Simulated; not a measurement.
Reactions of `C=C[SiH]([SiH3])Cl`.

Computed with an electronic-structure code on PBE0-D4/def2-TZVP structures; ΔE is electronic, products minus reactants. CCSD(T)/CBS is the MP2 limit (def2-TZVPP, def2-QZVPP) plus CCSD(T) − MP2 in def2-TZVPP, frozen cores. This one scheme is used for every species, atoms too. For atomizations the MP2-based limit and the directly extrapolated one differ by several kJ/mol either way, and by 10 to 25 for some Ge, Se and Sn compounds, so smaller differences from it don't rank the levels. Open shells (•) are unrestricted, without spin–orbit coupling. Spin–orbit coupling would lower the free atoms: a little for C, Cl, Si. Bonds to Br, Ge are less sure, by a few kJ/mol each and by 10 to 20 or more in all where they break to atoms, as the def2 sets lack core-valence functions. Scalar relativity is left out up to krypton. One conformer a species, not always the lowest.

| reaction | CCSD(T)/CBS(def2) (kJ/mol) |
| --- | --- |
| `C=C[SiH]([SiH3])Cl` + `CO[SiH2]N` → `CO[SiH]([SiH3])Cl` + `C=C[SiH2]N` | ? |
| `C=C[SiH]([SiH3])Cl` + CH₃NH₂ → `CN[SiH]([SiH3])Cl` + `C=C` | -59 |
| `C=C[SiH]([SiH3])Cl` + HCl → `C=C[SiH](Cl)Cl` + SiH₄ | ? |
| `C=C[SiH]([SiH3])Cl` → 2 C• + Cl• + 7 H• + 2 Si• | 4190 |
| `C=C[SiH]([SiH3])Cl` + HBr → `C=C[SiH](Cl)Br` + SiH₄ | -102 |
| `C=C[SiH]([SiH3])Cl` + `CC(C)C=O` → `O=C[SiH]([SiH3])Cl` + `C=CC(C)C` | 45 |
| `C=C[SiH]([SiH3])Cl` + NH₃ → `N[SiH]([SiH3])Cl` + `C=C` | -53 |
| `C=C[SiH]([SiH3])Cl` + `[OH][GeH]([F])[SH]` → `[OH][GeH]([F])[S][SiH3]` + `C=C[SiH2]Cl` | ? |
| `C=C[SiH]([SiH3])Cl` + `C#CC(=C)O` → `C#C[SiH]([SiH3])Cl` + `C=CC(=C)O` | -43 |
| `C=C[SiH]([SiH3])Cl` → `[SiH3]C1(Cl)C[SiH2]1` | 192 |

Q: Fill in the missing values. (An estimate is asked.)

A: The calculation gave: `C=C[SiH]([SiH3])Cl` + `CO[SiH2]N` → `CO[SiH]([SiH3])Cl` + `C=C[SiH2]N`: +10.6 kJ/mol; `C=C[SiH]([SiH3])Cl` + HCl → `C=C[SiH](Cl)Cl` + SiH₄: -103.6 kJ/mol; `C=C[SiH]([SiH3])Cl` + `[OH][GeH]([F])[SH]` → `[OH][GeH]([F])[S][SiH3]` + `C=C[SiH2]Cl`: -62.9 kJ/mol.

Largest T1 diagnostic: 0.014, for `O=C[SiH]([SiH3])Cl`.

Wall times of runs on species here (2 to 15 atoms): PBE0-D4/def2-TZVPP single point (24 runs), 0.2 to 6.5 s each on 2 to 4 threads; MP2/def2-QZVPP single point (18 runs), 4.9 to 51 s each on 2 to 4 threads, plus one NVIDIA H100 GPU for one of the runs; PBE0-D4/def2-TZVP relaxation (24 runs), 0.65 to 79 s each on 2 to 4 threads, plus one NVIDIA H100 GPU for 2 of the runs; PBE0-D4/def2-TZVP vibrational analysis (18 runs), 1.5 s to 6.6 min each on 2 to 4 threads. They ran on various AMD EPYC, Arm Neoverse and Intel Xeon processors (where recorded). Some hosts and some GPUs were shared, so the times are rough. The program was a development build.
